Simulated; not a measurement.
Results of a calculation; reference values are marked as such.
Db VI, 100 electrons, occupied as [Rn] 5f14. Code: a radial shooting solver on a logarithmic mesh with Libxc functionals. Model: Dirac Kohn-Sham, PBE, spin-unpolarised, spherical densities, finite nucleus; Fermi nuclear charge, rms radius 5.96 fm (estimated from 0.836 A^(1/3) + 0.57 fm).

Normalised radial functions P(r) = r R(r) (large component), r in bohr:

r,6p1/2,6p3/2,5f5/2
0.001139,0.0296,0.0028,0.0000
0.00152,0.0374,0.0046,0.0000
0.002043,0.0478,0.0077,0.0000
0.002725,0.0612,0.0127,0.0000
0.003634,0.0785,0.0205,0.0000
0.004886,0.1013,0.0331,0.0000
0.006517,0.1290,0.0515,0.0001
0.008692,0.1610,0.0774,0.0003
0.01159,0.1936,0.1114,0.0007
0.01559,0.2182,0.1515,0.0019
0.02079,0.2172,0.1856,0.0050
0.02773,0.1691,0.1949,0.0126
0.03728,0.0517,0.1499,0.0311
0.04972,-0.1177,0.0325,0.0706
0.06632,-0.2710,-0.1356,0.1477
0.08916,-0.2774,-0.2604,0.2822
0.1189,-0.0451,-0.1939,0.4584
0.1586,0.3001,0.0876,0.6131
0.2132,0.3940,0.3533,0.6075
0.2844,-0.0028,0.2296,0.3056
0.3793,-0.5216,-0.2518,-0.2691
0.51,-0.4638,-0.5318,-0.8799
0.6802,0.2645,-0.1452,-1.1650
0.9073,0.9591,0.5760,-1.0525
1.22,1.0551,0.9925,-0.7096
1.627,0.6764,0.8548,-0.3727
2.17,0.2682,0.4556,-0.1455
2.917,0.0586,0.1409,-0.0371
3.891,0.0065,0.0234,-0.0056

6p1/2: eigenvalue -107.35 eV, 4 radial nodes at r = 0.0410, 0.124, 0.284, 0.622 bohr, <r> = 1.20 bohr, 90 % of the charge inside 1.72 bohr. 6p3/2: eigenvalue -83.485 eV, 4 radial nodes at r = 0.0528, 0.147, 0.330, 0.722 bohr, <r> = 1.43 bohr, 90 % of the charge inside 2.04 bohr. 5f5/2: eigenvalue -78.050 eV, 1 radial node at r = 0.335 bohr, <r> = 0.877 bohr, 90 % of the charge inside 1.36 bohr.

The run behind this needed 0.2 s of wall time on one thread (processor not recorded).
